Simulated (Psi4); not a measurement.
H$_{4}$Al$_{2}$F$_{2}$O$_{4}$, singlet, geometry from GFN2-xTB (such geometries of metal compounds can be far from the true shape); MP2/STO-3G (Psi4).

Input for Psi4:
```
memory 2 GB

molecule {
0 1
  Al    1.35802016    0.01634405   -0.02034823
  Al   -1.35802016   -0.01634405    0.02034823
  F    -0.01434739    1.19837546    0.00502590
  O     2.07830970    0.01884421    1.43971609
  H     2.36678436    0.01854016    2.33571943
  O     2.09992097    0.03132440   -1.47436273
  H     2.17978210    0.03621964   -2.41360397
  F     0.01434739   -1.19837546   -0.00502590
  O    -2.09992097   -0.03132440    1.47436273
  H    -2.17978210   -0.03621964    2.41360397
  O    -2.07830970   -0.01884421   -1.43971609
  H    -2.36678436   -0.01854016   -2.33571943
}

set basis sto-3g
set freeze_core true
set mp2_type conv
set scf_type pk
set puream true
set d_convergence 1e-8

energy('mp2')
print_variables()
```

Output, abridged:

```
   => Loading Basis Set <=

    Name: STO-3G
    Role: ORBITAL
    Keyword: BASIS

         ---------------------------------------------------------
                                   SCF
               by Justin Turney, Rob Parrish, Andy Simmonett
                          and Daniel G. A. Smith
                              RHF Reference
         ---------------------------------------------------------

  ==> Geometry <==

    Molecular point group: ci
    Full point group: Ci

    Geometry (in Angstrom), charge = 0, multiplicity = 1:

       Center              X                  Y                   Z               Mass
    ------------   -----------------  -----------------  -----------------  -----------------
         AL           1.358020160000     0.016344050000    -0.020348230000    26.981538530000
         AL          -1.358020160000    -0.016344050000     0.020348230000    26.981538530000
         F           -0.014347390000     1.198375460000     0.005025900000    18.998403162730
         O            2.078309700000     0.018844210000     1.439716090000    15.994914619570
         H            2.366784360000     0.018540160000     2.335719430000     1.007825032230
         O            2.099920970000     0.031324400000    -1.474362730000    15.994914619570
         H            2.179782100000     0.036219640000    -2.413603970000     1.007825032230
         F            0.014347390000    -1.198375460000    -0.005025900000    18.998403162730
         O           -2.099920970000    -0.031324400000     1.474362730000    15.994914619570
         H           -2.179782100000    -0.036219640000     2.413603970000     1.007825032230
         O           -2.078309700000    -0.018844210000    -1.439716090000    15.994914619570
         H           -2.366784360000    -0.018540160000    -2.335719430000     1.007825032230

  Running in ci symmetry.

  Rotational constants: A =      0.07910  B =      0.03710  C =      0.03019 [cm^-1]
  Rotational constants: A =   2371.45167  B =   1112.34048  C =    905.21746 [MHz]
  Nuclear repulsion =  600.159551897145889

  Charge       = 0
  Multiplicity = 1
  Electrons    = 80
  Nalpha       = 40
  Nbeta        = 40

  ==> Algorithm <==

  SCF Algorithm Type is PK.
  DIIS enabled.
  MOM disabled.
  Fractional occupation disabled.
  Guess Type is SAD.
  Energy threshold   = 1.00e-08
  Density threshold  = 1.00e-08
  Integral threshold = 1.00e-12

  ==> Primary Basis <==

  Basis Set: STO-3G
    Blend: STO-3G
    Number of shells: 32
    Number of basis functions: 52
    Number of Cartesian functions: 52
    Spherical Harmonics?: true
    Max angular momentum: 1

  ==> Integral Setup <==

  Using in-core PK algorithm.
   Calculation information:
      Number of atoms:                  12
      Number of AO shells:              32
      Number of primitives:             96
      Number of atomic orbitals:        52
      Number of basis functions:        52

      Integral cutoff                 1.00e-12
      Number of threads:                 1

  Performing in-core PK
  Using 1900262 doubles for integral storage.
  We computed 103851 shell quartets total.
  Whereas there are 139656 unique shell quartets.

  ==> DiskJK: Disk-Based J/K Matrices <==

    J tasked:                  Yes
    K tasked:                  Yes
    wK tasked:                  No
    Schwarz Cutoff:          1E-12

  Minimum eigenvalue in the overlap matrix is 3.2198556043E-01.
  Reciprocal condition number of the overlap matrix is 1.7048572097E-01.
    Using symmetric orthogonalization.

  ==> Pre-Iterations <==

  SCF Guess: Superposition of Atomic Densities via on-the-fly atomic UHF (no occupation information).

   -------------------------
    Irrep   Nso     Nmo
   -------------------------
     Ag        26      26
     Au        26      26
   -------------------------
    Total      52      52
   -------------------------

  ==> Iterations <==

[...]
  @RHF Final Energy:  -972.06986637256693
    Total Energy =                       -972.0698663725669348
  DIE_IF_NOT_CONVERGED          => (empty)
[...]
  PCG_BETA_TYPE                 => (empty)
  PCG_CONVERGENCE               => (empty)
  PCG_MAXITER                   => (empty)
  PCM                           => (empty)
  PE                            => (empty)
  PRINT                         => (empty)
  PRINT_NOONS                   => (empty)
  PROPERTIES                    => (empty)
  PROPERTIES_ORIGIN             => (empty)
  PUREAM                        => TRUE            !
  QC_MODULE                     => (empty)
  RAS1                          => (empty)
  RAS2                          => (empty)
  RAS3                          => (empty)
  RAS4                          => (empty)
  RELATIVISTIC                  => (empty)
  RELAXED                       => (empty)
  REMP_A                        => (empty)
  RESTRICTED_DOCC               => (empty)
  RESTRICTED_UOCC               => (empty)
  RMS_MOGRAD_CONVERGENCE        => (empty)
  R_CONVERGENCE                 => (empty)
  SCF_TYPE                      => PK              !
  SCREENING                     => (empty)
  SCS_TYPE                      => (empty)
  SOCC                          => (empty)
  SOS_TYPE                      => (empty)
  SPIN_SCALE_TYPE               => NONE            !
  SS_SCALE                      => (empty)
  SYMMETRIZE                    => (empty)
  TPDM_ABCD_TYPE                => (empty)
  WFN                           => (empty)
  WFN_TYPE                      => OMP2            !
  WRITER_FILE_LABEL             => (empty)
  ZORA_BASIS_TOLERANCE          => (empty)
  ZORA_NR_DEBUG                 => (empty)
  ZORA_PRUNING_SCHEME           => (empty)
  ZORA_RADIAL_POINTS            => (empty)
  ZORA_SPHERICAL_POINTS         => (empty)

 ==============================================================================
 ==============================================================================
 ==============================================================================

                             MP2
                    Program Written by Ugur Bozkaya,
              Additional Contributions by J. P. Misiewicz

 ==============================================================================
 ==============================================================================
 ==============================================================================

	MO spaces per irreps...

	IRREP   FC    OCC   VIR  FV
	==============================
	  Ag     8    12     6    0
	  Au     8    12     6    0
	==============================

	Cost of iabc is      0 MB
	Cost of abcd is      0 MB
	Switching to the incore algorithm for iabc..
	Switching to the incore algorithm for abcd..

	Computing MP2 energy using SCF MOs (Canonical MP2)...
	==============================================================================
	Nuclear Repulsion Energy (a.u.)    :   600.15955189714589
	SCF Energy (a.u.)                  :  -972.06986637256693
	REF Energy (a.u.)                  :  -972.06986637256693
	Alpha-Alpha Contribution (a.u.)    :    -0.01734545974274
	Alpha-Beta Contribution (a.u.)     :    -0.15113495695126
	Beta-Beta Contribution (a.u.)      :    -0.01734545974274
	Scaled_SS Correlation Energy (a.u.):    -0.01156363982849
	Scaled_OS Correlation Energy (a.u.):    -0.18136194834151
	SCS-MP2 Total Energy (a.u.)        :  -972.26279196073688
	SOS-MP2 Total Energy (a.u.)        :  -972.26634181660359
	SCSN-MP2 Total Energy (a.u.)       :  -972.13092239086143
	SCS-MP2-VDW Total Energy (a.u.)    :  -972.28066457720729
	SOS-PI-MP2 Total Energy (a.u.)     :  -972.28145531229870
	MP2 Correlation Energy (a.u.)      :    -0.18582587643673
	MP2 Total Energy (a.u.)            :  -972.25569224900369
	==============================================================================

  Variable Map:
  ----------------------------------------------------------------------------
[...]
  Array Variable Map:
  ----------------------------------------------------------------------------
[...]
[...]
```
